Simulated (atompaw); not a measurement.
# Plane-wave convergence, PAW (atompaw) potential for astatine (At)

atompaw 4.2.0.5 input, output lines left out:

```
At 85
LDA-PW scalarrelativistic loggrid 2001 logderivrange -5 5 251
6 6 5 4 0 0
6 0 1.75
6 1 5.25
0 0 0
c
c
c
c
c
v
c
c
c
c
v
c
c
v
c
2
2.30 1.80 2.15 1.75
y
1
n
y
0.85
n
y
-0.2
n
bloechl sinc
3 0 troulliermartins
```

The pseudo-atom Hamiltonian at the reference potential is diagonalised in spherical Bessel functions j_l(qr) that vanish at 20 bohr, with q² up to the cutoff. All-electron valence levels (Ry): 6s -1.4631, 6p -0.5148, 5d -2.9494.

**Question.** How do the lowest levels (Ry) of each channel move with the cutoff, and are there ghosts?

**Answer.**

```
cutoff (Ry)     s #1     s #2     p #1     p #2    p #3     d #1    d #2    f #1    f #2  Σ f·Δε (mRy)
          8  -1.4431  -0.0538  -0.5122   0.0282  0.1182  -0.8170  0.0666  0.1147  0.2396       21372.9
         15  -1.4659  -0.0564  -0.5128   0.0282  0.1181  -1.9610  0.0630  0.1146  0.2395        9899.5
         30  -3.8071  -1.4596  -0.5148   0.0279  0.1176  -2.8584  0.0597  0.1146  0.2393         916.4
         45  -4.0018  -1.4631  -1.0418  -0.5148  0.0281  -2.9470  0.0589  0.1146  0.2393          25.1
         70  -4.0032  -1.4631  -1.1409  -0.5148  0.0281  -2.9493  0.0589  0.1146  0.2393           1.0
        100  -4.0041  -1.4631  -1.1585  -0.5148  0.0281  -2.9494  0.0589  0.1146  0.2393           0.1
        400  -4.0041  -1.4631  -1.1590  -0.5148  0.0281  -2.9494  0.0589  0.1146  0.2393           0.0
```

Result: ghost states, extra bound levels that the all-electron valence spectrum of the same l lacks: s at -54.5 eV, p at -15.8 eV (a true bound ghost makes a file unfit for plane-wave use); 10 mRy is reached at 50 Ry and 1 mRy at 80 Ry.

The atompaw run behind this took 9.6 s of wall time on one thread (processor not recorded).
